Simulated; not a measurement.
Program: an electronic-structure code.

Input file:

```yaml
crystal:
  lattice:
    - [6.36, 0.0, 0.0]
    - [-3.18, 5.507922, 0.0]
    - [0.0, 0.0, 14.15]
  atoms:
    - { symbol: W, position: [0.0, 0.0, 0.1819788] }
    - { symbol: S, position: [0.3333333, 0.1666667, 0.2932862] }
    - { symbol: S, position: [0.3333333, 0.1666667, 0.0706714] }
    - { symbol: W, position: [0.0, 0.5, 0.1819788] }
    - { symbol: S, position: [0.3333333, 0.6666667, 0.2932862] }
    - { symbol: S, position: [0.3333333, 0.6666667, 0.0706714] }
    - { symbol: W, position: [0.5, 0.0, 0.1819788] }
    - { symbol: S, position: [0.8333333, 0.1666667, 0.2932862] }
    - { symbol: S, position: [0.8333333, 0.1666667, 0.0706714] }
    - { symbol: W, position: [0.5, 0.5, 0.1819788] }
    - { symbol: S, position: [0.8333333, 0.6666667, 0.2932862] }
    - { symbol: S, position: [0.8333333, 0.6666667, 0.0706714] }
    - { symbol: Fe, position: [0.6598918, 0.827779, 0.4091873], spin: 1.67 }
magnetization:
  spin_polarized: true
basis:
  ecutwfc: 420.0
kpoints:
  mp_grid: { grid: [2, 2, 1] }
hamiltonian:
  xc: lda
scf:
  occupations: { method: fermi_dirac, width: 0.02 }
  lower_state_search: "off"
  max_iter: 56
neb:
  images: 3
  f_tol: 0.05
  max_iterations: 8
  order_check: false
  final_atoms:
    - { symbol: W, position: [0.0, 0.0, 0.1819787986] }
    - { symbol: S, position: [0.3333333268, 0.1666666536, 0.2932862191] }
    - { symbol: S, position: [0.3333333268, 0.1666666536, 0.0706713781] }
    - { symbol: W, position: [-1.96e-08, 0.4999999608, 0.1819787986] }
    - { symbol: S, position: [0.3333333072, 0.6666666144, 0.2932862191] }
    - { symbol: S, position: [0.3333333072, 0.6666666144, 0.0706713781] }
    - { symbol: W, position: [0.5, 0.0, 0.1819787986] }
    - { symbol: S, position: [0.8333333268, 0.1666666536, 0.2932862191] }
    - { symbol: S, position: [0.8333333268, 0.1666666536, 0.0706713781] }
    - { symbol: W, position: [0.4999999804, 0.4999999608, 0.1819787986] }
    - { symbol: S, position: [0.8333333072, 0.6666666144, 0.2932862191] }
    - { symbol: S, position: [0.8333333072, 0.6666666144, 0.0706713781] }
    - { symbol: Fe, position: [0.6598917182, 1.3277789324, 0.4091872792] }
  n_images: 5
```

Command:

```bash
$ dft run input.yaml --threads 2 --pin off --max-ram 5120MiB --backend cpu --events-out ev --progress --plain --runs-dir out
```

Question: What happens when this is run?

Answer: The input was rejected before any iteration.

```
Error: YAML parse error: error: line 51 column 3: unknown field `n_images`, expected one of images, spring, climbing, order_check, relax_end_points, f_tol, exx_force_gate, max_iterations, max_displacement, density_extrapolation, optimiser, initial_path, freeze_fraction, magnetization_jump, magnetization_bend, levels_near_fermi, parallel_images, constraints, final_atoms
  --> <input>:51:3
   |
49 |     - { symbol: S, position: [0.8333333072, 0.6666666144, 0.0706713…
50 |     - { symbol: Fe, position: [0.6598917182, 1.3277789324, 0.409187…
51 |   n_images: 5
   |   ^ unknown field `n_images`, expected one of images, spring, climbing, order_check, relax_end_points, f_tol, exx_force_gate, max_iterations, max_displacement, density_extrapolation, optimiser, initial_path, freeze_fraction, magnetization_jump, magnetization_bend, levels_near_fermi, parallel_images, constraints, final_atoms
52 | checkpoint: { write: ck, compress: false, write_wavefunctions: fals…
```

Timing: the LDA path search behind this (13 atoms in its input) lasted 0.02 s of wall time on 2 threads of Intel Xeon 6975P-C (Granite Rapids). The host was shared, so the time is rough. The program was a development build.
